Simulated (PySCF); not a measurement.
Computed XPS line lists of a few unrelated compounds.

Computed with PySCF, delta-SCF UKS SCAN, pcX-2 on the ionised atom, pcseg-1 elsewhere, spin-free X2C. Geometries: PBE0-D3(BJ)/def2-SVP; isolated species, one conformer each.

Line lists (1s up to Mg, 2p3/2 beyond, nothing for Ga; areas count atoms within a level, one atom standing for each set equivalent by bonding):
1. C 1s: 287.20 (area 1), 287.82 (area 1), 288.00 (area 1) eV; O 1s: 530.83 (area 1), 530.87 (area 1), 534.00 (area 1) eV
2. C 1s: 291.27 (area 1), 293.86 (area 1) eV; N 1s: 405.38 eV; O 1s: 537.08 eV; Si 2p3/2: 107.32 eV
3. C 1s: 290.76 (area 1), 291.02 (area 1), 291.82 (area 2), 291.92 (area 1) eV; N 1s: 406.01 eV
4. C 1s: 289.81 (area 1), 290.01 (area 1), 290.06 (area 1), 290.52 (area 1), 291.51 (area 1) eV; N 1s: 404.22 eV; Si 2p3/2: 105.89 (area 1), 106.26 (area 1) eV

Structures:
A. `O=C([O-])[C@H]1CO1`
B. `[SiH2]([SiH2]C/C=C\C)NC`
C. `CC(=O)N[SiH3]`
D. `C=CC[N+](C)(C)[GaH3-]`

Match each list to its structure.

- 1 = A: no other candidate has this set of levels. C 1s: 287.20 sp3 carbon bound to oxygen, 287.82 sp3 carbon bound to oxygen, 288.00 carboxylate carbon; O 1s: 530.83 carboxylate oxygen, 530.87 carboxylate oxygen, 534.00 epoxide oxygen.
- 2 = C: no other candidate has this set of levels. C 1s: 291.27 methyl carbon next to a carbonyl, 293.86 amide carbonyl carbon; N 1s: 405.38 amide nitrogen; O 1s: 537.08 amide oxygen; Si 2p3/2: 107.32 SiH3 silicon.
- 3 = D: no other candidate has this set of levels. C 1s: 290.76 terminal =CH2 carbon, 291.02 alkene CH carbon, 291.82 N-methyl carbon (×2), 291.92 sp3 carbon bound to nitrogen; N 1s: 406.01 nitrogen bonded to 3 C and Ga.
- 4 = B: no other candidate has this set of levels. C 1s: 289.81 alkene CH carbon, 290.01 alkene CH carbon, 290.06 sp3 carbon bound to silicon, 290.52 allylic carbon, 291.51 N-methyl carbon; N 1s: 404.22 silicon-bound nitrogen; Si 2p3/2: 105.89 SiH2 silicon, 106.26 SiH2 silicon.

Spin–orbit coupling isn't in the SCF: each 2p doublet comes from a relaxed spin-free hole plus a matrix of the shell (mean-field spin–orbit coupling and the ground-state 2p splitting), with 2p3/2 averaged over its two sublevels.

Cost: 4 timed runs behind this (inputs of 9 to 23 atoms) took 26 s to 7.7 min of wall time each, on one thread of Arm Neoverse N1 or Intel Xeon at 2.5 GHz (where recorded). Some hosts were shared with other jobs.
